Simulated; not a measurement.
All-electron atom: Ac4+ in [Hg] 6p4 5f1 (not the ground configuration). Calculated with a radial shooting solver on a logarithmic mesh with Libxc functionals: scalar-relativistic Kohn-Sham, r2SCAN, spin-unpolarised, spherical densities, finite nucleus; meta-GGA in the generalised Kohn-Sham scheme; Fermi nuclear charge, rms radius 5.6697 fm.

Local quantities along the radius. ELF = 1/(1 + alpha^2) is the electron localisation function; alpha = (tau - tau_W)/tau_unif compares the Pauli kinetic energy density with that of the uniform gas. tau is taken from the large components.

| r (bohr) | ELF | alpha |
|---|---|---|
| 0.0008971 | 1.000 | 0.02068 |
| 0.001226 | 0.999 | 0.02345 |
| 0.001674 | 0.999 | 0.02773 |
| 0.002287 | 0.999 | 0.03461 |
| 0.003125 | 0.998 | 0.04631 |
| 0.004269 | 0.995 | 0.06781 |
| 0.005832 | 0.988 | 0.1113 |
| 0.007968 | 0.958 | 0.2092 |
| 0.0108 | 0.839 | 0.4385 |
| 0.01475 | 0.528 | 0.9454 |
| 0.02015 | 0.335 | 1.409 |
| 0.02753 | 0.480 | 1.040 |
| 0.03762 | 0.717 | 0.6286 |
| 0.05139 | 0.688 | 0.6735 |
| 0.07021 | 0.391 | 1.248 |
| 0.09591 | 0.466 | 1.070 |
| 0.131 | 0.708 | 0.6416 |
| 0.1776 | 0.452 | 1.101 |
| 0.2426 | 0.392 | 1.246 |
| 0.3314 | 0.717 | 0.6290 |
| 0.4528 | 0.492 | 1.017 |
| 0.6186 | 0.376 | 1.287 |
| 0.8451 | 0.661 | 0.7158 |
| 1.155 | 0.423 | 1.168 |
| 1.577 | 0.447 | 1.111 |
| 2.155 | 0.576 | 0.8585 |
| 2.92 | 0.204 | 1.973 |
| 3.99 | 0.005 | 14.43 |
| 5.45 | 0.000 | 282.9 |

On this mesh the ELF has minima near r = 0.020, 0.082, 0.21, 0.53, 1.3 bohr, which separate the shells, and maxima near 0.044 (0.74), 0.13 (0.71), 0.33 (0.72), 0.85 (0.66), 2.2 (0.58).

Timing: the calculation behind this took 0.24 s of wall time on one thread of Intel Xeon Platinum 8259CL. The host was shared with other jobs.
